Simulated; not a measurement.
Geometry (Å), basis def2-TZVP:
```xyz
2

Pb     0.00000     0.00000    -0.37640
S      0.00000     0.00000     1.92906
```

Output of a run of the program:

```
Functional definition: SVWN5
integrals: 0.02 GiB planned
643 factors; their error is unknown
mean field: 0.18 GiB planned
mean field evaluation 1: about -16036.4295 eV, gradient 3.8e1 eV
mean field evaluation 2: about -15955.1406 eV, gradient 1.3e2 eV
mean field evaluation 4: about -16041.2989 eV, gradient 5.8e0 eV
mean field evaluation 8: about -16041.3856 eV, gradient 1.3e-1 eV
mean field evaluation 16: about -16041.3820 eV, gradient 3.6e-5 eV
mean field -16041.38202417 eV, -589.5099161489 hartree, gradient 1.2e-5 eV, S^2 0.000000; 0 other end points of the search recorded, 0 dependent functions left out
the calculation of the forces begins
reference -16041.38205337 eV, -589.5099172221 hartree; 19, 19 occupied and 68, 68 virtual orbitals, 643 factors
relax step   1: F+E_penalty+E_count = -16041.38202417 eV  Δ(F+E_penalty+E_count) = +0.000e0 eV  max|allowed force component| = 3.994e-1 eV/Å  Δτ_max = 0.0000 Å  (28 SCF iters, accepted)
these checks for a lower state are left out or cut short: starts, cluster_reference, orbital_swaps, neighbouring_geometries, increment
integrals: 0.02 GiB planned
643 factors; their error is unknown
mean field: 0.18 GiB planned
mean field -16041.38532803 eV, -589.5100375636 hartree, gradient 2.0e-5 eV, S^2 0.000000; 0 other end points of the search recorded, 0 dependent functions left out
the calculation of the forces begins
reference -16041.38535728 eV, -589.5100386386 hartree; 19, 19 occupied and 68, 68 virtual orbitals, 643 factors
relax step   2: F+E_penalty+E_count = -16041.38532803 eV  Δ(F+E_penalty+E_count) = -3.304e-3 eV  max|allowed force component| = 1.963e-1 eV/Å  Δτ_max = 0.0153 Å  (28 SCF iters, accepted)
these checks for a lower state are left out or cut short: starts, cluster_reference, orbital_swaps, neighbouring_geometries, increment
integrals: 0.02 GiB planned
643 factors; their error is unknown
mean field: 0.18 GiB planned
mean field evaluation 32: about -16041.3863 eV, gradient 1.8e-5 eV
mean field -16041.38627187 eV, -589.5100722489 hartree, gradient 1.8e-5 eV, S^2 0.000000; 0 other end points of the search recorded, 0 dependent functions left out
the calculation of the forces begins
reference -16041.38630110 eV, -589.5100733233 hartree; 19, 19 occupied and 68, 68 virtual orbitals, 643 factors
relax step   3: F+E_penalty+E_count = -16041.38627187 eV  Δ(F+E_penalty+E_count) = -9.438e-4 eV  max|allowed force component| = 1.021e-3 eV/Å  Δτ_max = 0.0048 Å  (29 SCF iters, accepted)
integrals: 0.02 GiB planned
643 factors; their error is unknown
mean field: 0.18 GiB planned
mean field -16041.38627187 eV, -589.5100722489 hartree, gradient 1.8e-5 eV, S^2 0.000000; 1 other end points of the search recorded, 0 dependent functions left out
the calculation of the forces begins
reference -16041.38630110 eV, -589.5100733233 hartree; 19, 19 occupied and 68, 68 virtual orbitals, 643 factors
Total energy: -16041.38630110 eV, -589.5100733233 hartree
Atom 0 at    -0.000000    -0.000000    -0.365892 Å, force     0.000000    -0.000000    -0.001021 eV/Å
Atom 1 at     0.000000     0.000000     1.918551 Å, force    -0.000000     0.000000     0.001021 eV/Å
Dipole moment:     0.000000    -0.000000    -0.748754 e Å
```

**Question.** Write an input that produces this run.

**Answer.** This is not unique; one that fits is 
Input:
```yaml
crystal:
  periodic: [false, false, false]
  atoms:
    - {symbol: Pb, position_ang: [-0.00000000, -0.00000000, -0.37640212]}
    - {symbol: S, position_ang: [0.00000000, 0.00000000, 1.92906087]}
basis:
  gaussian:
    orbitals: def2-TZVP
hamiltonian:
  xc: {name: SVWN5}
relax: {f_tol: 0.003, max_steps: 100}
```
